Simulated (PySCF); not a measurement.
C5H9ClSi2.
SMILES with atom numbers: `[CH3:1][C:2]#[C:3][SiH2:4]/[C:5]([Cl:6])=[CH:7]/[SiH3:8]` (hydrogens: H9, H10, H11 on C1; H12, H13 on Si4; H14 on C7; H15, H16, H17 on Si8)

Cartesian coordinates in Å at the PBE0-D3(BJ)/def2-SVP level; atoms count from 1:
```
atom  x, y, z in Å
C1    -3.593   -0.065    1.186
C2    -2.511   -0.048    0.220
C3    -1.606   -0.036   -0.597
Si4   -0.236   -0.009   -1.800
C5     1.395    0.053   -0.857
Cl6    2.791    0.117   -1.917
C7     1.553    0.044    0.473
Si8    3.210    0.093    1.356
H9    -4.194   -0.983    1.086
H10   -3.203   -0.025    2.215
H11   -4.261    0.798    1.043
H12   -0.250   -1.236   -2.648
H13   -0.329    1.190   -2.681
H14    0.624    0.004    1.057
H15    4.043   -1.089    0.984
H16    3.957    1.341    1.015
H17    2.959    0.065    2.829
```

The closed-shell ground state was solved at several levels (PySCF, density fitting, gas phase, non-relativistic).

```
              level  basis functions  HOMO (eV)  LUMO (eV)  gap (eV)  dipole (D)
CAM-B3LYP/def2-SVPD              247      -8.92      -0.07      8.85        3.26
      PBE0/pcSseg-1              202      -7.64      -1.16      6.48        3.33
```

Problem. What might B97-2/pcSseg-1 (202 basis functions) give for the same quantities?

Solution. HOMO -7.40 eV, LUMO -1.19 eV, gap 6.21 eV, dipole 3.31 D.

Problem. Over all these levels, which gives the widest orbital gap and which the narrowest?

Solution. CAM-B3LYP/def2-SVPD (range-separated hybrid) has the widest, 8.85 eV, and B97-2/pcSseg-1 (global hybrid, 21 % exact exchange) the narrowest, 6.21 eV. Functional and basis both differ between the two, so the spread mixes both effects.

Problem. How far do the dipole and the HOMO energy spread over the levels?

Solution. The dipole runs from 3.26 to 3.33 D (mean 3.30 D) and the HOMO from -8.92 to -7.40 eV.

One conformer stands for the species.

Wall time of the runs with 17 atoms in the input: B97-2/pcSseg-1 NMR shielding, 30 s; PBE0/pcSseg-1 NMR shielding, 32 s; TDDFT CAM-B3LYP/def2-SVPD, 8 min. They ran on one thread of Arm Neoverse V2. Each time covers all that its run computed. The hosts were shared with other jobs.
